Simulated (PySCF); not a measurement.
Ground-state electric properties of a mixed set of molecules.

All values: wB97X-D/def2-SVPD (PySCF) at GFN2-xTB geometries, gas phase, one conformer each. Core orbitals are frozen in the response; Δα² is half the sum of the squared differences of the principal polarisabilities.

(1) Rank by dipole moment, highest first.
A. 2,6-lutidine, `Cc1cccc(C)n1`
B. `[CH2:1]=[N:2][C@@H:3]1[CH2:4][SiH2:5][C@@H:6]1[CH3:7]` with C1–N2–C3–C4 -126°, N2–C3–C4–Si5 -92°, C3–C4–Si5–C6 -18°, C4–Si5–C6–C7 139°, N2–C3–C6–Si5 90°
C. `[O:1]=[P@@H:2]1[CH2:3][CH2:4][CH:5]=[C:6]1[F:7]` with O1–P2–C3–C4 -144°, P2–C3–C4–C5 23°, C3–C4–C5–C6 -16°, O1–P2–C6–C5 135°
D. `C1CCC1=C(C#N)C`

(2) Rank by polarisability anisotropy Δα, lowest first.
A. `[O:1]=[P@@H:2]1[CH2:3][CH2:4][CH:5]=[C:6]1[F:7]` with O1–P2–C3–C4 -144°, P2–C3–C4–C5 23°, C3–C4–C5–C6 -16°, O1–P2–C6–C5 135°
B. `Cc1cccc(C)n1` (2,6-lutidine)
C. `CC(C#N)=C1CCC1`
D. `[CH2:1]=[N:2][C@@H:3]1[CH2:4][SiH2:5][C@@H:6]1[CH3:7]` with C1–N2–C3–C4 -126°, N2–C3–C4–Si5 -92°, C3–C4–Si5–C6 -18°, C4–Si5–C6–C7 139°, N2–C3–C6–Si5 90°

(3) Rank by HOMO–LUMO gap, highest first.
A. `C=N[C@@H]1C[SiH2][C@@H]1C`
B. `C1CC[P@H](C=1F)=O`
C. `Cc1cccc(C)n1`
D. `CC(C#N)=C1CCC1`

## Answers

(1) C (5.47 D), D (4.78 D), A (1.60 D), B (1.41 D).

(2) A (3.44 Å³), D (4.26 Å³), C (6.67 Å³), B (6.90 Å³).

(3) B (10.77 eV), A (10.58 eV), C (10.05 eV), D (9.77 eV).

All values together:

| SMILES | formula | μ (D) | HOMO (eV) | LUMO (eV) | α (Å³) | Δα (Å³) | electrons | α per electron (Å³) |
| --- | --- | --- | --- | --- | --- | --- | --- | --- |
| C=N[C@@H]1C[SiH2][C@@H]1C | C5H11NSi | 1.41 | -9.04 | 1.54 | 13.68 | 4.26 | 62 | 0.221 |
| CC(C#N)=C1CCC1 | C7H9N | 4.78 | -9.07 | 0.70 | 12.74 | 6.67 | 58 | 0.220 |
| Cc1cccc(C)n1 | C7H9N | 1.60 | -8.80 | 1.25 | 12.93 | 6.90 | 58 | 0.223 |
| O=[P@@H]1CCC=C1F | C4H6FOP | 5.47 | -9.73 | 1.05 | 10.19 | 3.44 | 62 | 0.164 |

Conformers: `[CH2:1]=[N:2][C@@H:3]1[CH2:4][SiH2:5][C@@H:6]1[CH3:7]` with C1–N2–C3–C4 -126°, N2–C3–C4–Si5 -92°, C3–C4–Si5–C6 -18°, C4–Si5–C6–C7 139°, N2–C3–C6–Si5 90°; `[O:1]=[P@@H:2]1[CH2:3][CH2:4][CH:5]=[C:6]1[F:7]` with O1–P2–C3–C4 -144°, P2–C3–C4–C5 23°, C3–C4–C5–C6 -16°, O1–P2–C6–C5 135°.

Timing: 4 timed runs behind this (TDDFT wB97X-D/def2-SVPD; inputs of 13 to 18 atoms) needed 39 s to 2.8 min of wall time each, on one thread of various Arm Neoverse and Intel Xeon processors (where recorded). Some hosts were shared with other jobs, which can slow a run.
